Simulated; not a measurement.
Computed with an electronic-structure code on PBE0-D4/def2-TZVP structures; ΔE is electronic, products minus reactants. CCSD(T)/CBS is the MP2 limit (def2-TZVPP, def2-QZVPP) plus CCSD(T) − MP2 in def2-TZVPP, frozen cores. This one scheme is used for every species. Functionals use def2-TZVPP. For Ga outer-core shells are correlated without core-valence functions, which leaves a few kJ/mol of doubt a bond. Scalar relativity is left out up to krypton. One conformer a species, not always the lowest.

`C[CH]1[S][GaH]1` + `[OH][Al]([OH])[F]` → `C[O][Al]([OH])[F]` + `[CH2]1[S][GaH]1`  (substitution at a C–C bond)

Is it downhill or uphill in electronic energy at CCSD(T)/CBS, and by how much? (Estimate.)

The calculation gave: Uphill: ΔE = +67.6 kJ/mol.

What do these levels give: revPBE-D4, PBE0-D4, ωB97M-V, BLYP, r2SCAN, r2SCAN0, CCSD/def2-SVP, CCSD(T)/def2-SVP, SCS-MP2/def2-TZVPP, HF/def2-QZVPP, MP2/CBS(def2), CCSD/CBS(def2)? (Estimate.)

The program gave: revPBE-D4 66.3, PBE0-D4 63.5, ωB97M-V 60.8, BLYP 54.1, r2SCAN 62.8, r2SCAN0 62.0, CCSD/def2-SVP 54.1, CCSD(T)/def2-SVP 56.2, SCS-MP2/def2-TZVPP 64.9, HF/def2-QZVPP 43.8, MP2/CBS(def2) 76.3, CCSD/CBS(def2) 64.7 kJ/mol.

Largest T1 diagnostic among the species: 0.015.

Leaving LDA and LC-ωPBE aside and taking each functional with its dispersion term where it has one, the values, not all of them listed here, spread over 10.2 kJ/mol, from BHLYP-D4 to revPBE-D4. LDA lies +5.7 kJ/mol from PBE without D4. In def2-TZVPP, CCSD(T) changes the Hartree–Fock value by +19.8 kJ/mol (the triples alone add +2.9 kJ/mol) and MP2 changes it by +28.4 kJ/mol. The D4 term adds +4.3 kJ/mol with B3LYP and +2.2 kJ/mol with PBE0; it sums over pairs of atoms, weighted by their polarisabilities, and B3LYP, whose exchange is more repulsive, gets the larger term.

B3LYP here is the variant with VWN-RPA as its local correlation; programs differ in this.

Wall times of runs on species here (6 to 9 atoms): revPBE-D4/def2-TZVPP single point (4 runs), 1.5 to 3.9 s each; LC-wPBE/def2-TZVPP single point (3 runs), 2 to 5.5 s each; MP2/def2-QZVPP single point (3 runs), 11 to 44 s each; PBE0-D4/def2-TZVP vibrational analysis (4 runs), 57 s to 4.5 min each. They ran on 2 threads of Arm Neoverse V1 or Arm Neoverse V2 (where recorded). Some hosts were shared, and the program was a development build.
